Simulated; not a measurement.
Gas-phase reaction R1 → P1, each structure at its B3LYP-D3(BJ)/def2-TZVP stationary point, reached from a drawn start; harmonic modes at that level show minima.
R1, H9NOSi2 (SMILES O.[SiH3]N[SiH3]) (charge 0, multiplicity 1):
| atom | x (Å) | y (Å) | z (Å) |
|---|---|---|---|
| Si | 1.3145 | -0.8705 | 0.6773 |
| N | -0.0996 | -0.6626 | -0.3210 |
| Si | -1.6905 | -0.2002 | 0.2216 |
| H | 2.5065 | -0.9240 | -0.1952 |
| H | 1.3782 | 0.2930 | 1.5888 |
| H | 1.2713 | -2.1054 | 1.4993 |
| H | -0.0928 | -1.2117 | -1.1726 |
| H | -2.4011 | -1.2883 | 0.9383 |
| H | -2.4950 | 0.1971 | -0.9531 |
| H | -1.5186 | 0.9359 | 1.1534 |
| O | 0.6884 | 2.0539 | -1.5137 |
| H | 0.4426 | 1.1717 | -1.1940 |
| H | 0.6960 | 2.6110 | -0.7289 |
P1, H9NOSi2 (SMILES N[SiH3].O[SiH3]) (charge 0, multiplicity 1):
```xyz
13

Si     0.17782    -1.49425    -1.15835
N      1.63029    -0.60465    -0.93949
H      0.38845    -2.47774    -2.24266
H     -0.88497    -0.53169    -1.55537
H     -0.34011    -2.21827     0.03266
H      2.51982    -1.07785    -0.92382
H      1.64815     0.22390    -0.36500
Si    -0.66024     1.48049     1.51475
O     -1.84757     1.37701     0.37804
H     -0.48454     0.20713     2.25512
H      0.65246     1.81784     0.89991
H     -1.05829     2.55820     2.44014
H     -1.74155     0.73986    -0.33593
```

P less R. No zero-point or thermal terms. One arrangement of each flexible species, with no search for the lowest. No counterpoise correction.

Cores are frozen in the correlated methods.

Programs: an electronic-structure code. No computed number here is a measurement.

Total energies in hartree:

```csv
structure,PBE/def2-TZVPPD,B3LYP/def2-TZVPPD,CCSD(T)/aug-cc-pV(D+d)Z
R1,-714.023905,-714.549120,-713.196151
P1,-714.032248,-714.560276,-713.200407
```

Q: Work out the reaction energy at each level in kcal/mol (1 hartree = 627.50947 kcal/mol), and say how far PBE/def2-TZVPPD lies from CCSD(T)/aug-cc-pV(D+d)Z.

A: 
- PBE/def2-TZVPPD: (-714.032248) − (-714.023905) = -0.008343 hartree = -5.24 kcal/mol
- B3LYP/def2-TZVPPD: (-714.560276) − (-714.549120) = -0.011156 hartree = -7.00 kcal/mol
- CCSD(T)/aug-cc-pV(D+d)Z: (-713.200407) − (-713.196151) = -0.004256 hartree = -2.67 kcal/mol
PBE/def2-TZVPPD less CCSD(T)/aug-cc-pV(D+d)Z: -2.57 kcal/mol. CCSD(T)/aug-cc-pV(D+d)Z is the level counted from, the highest shown, and no exact or measured value.
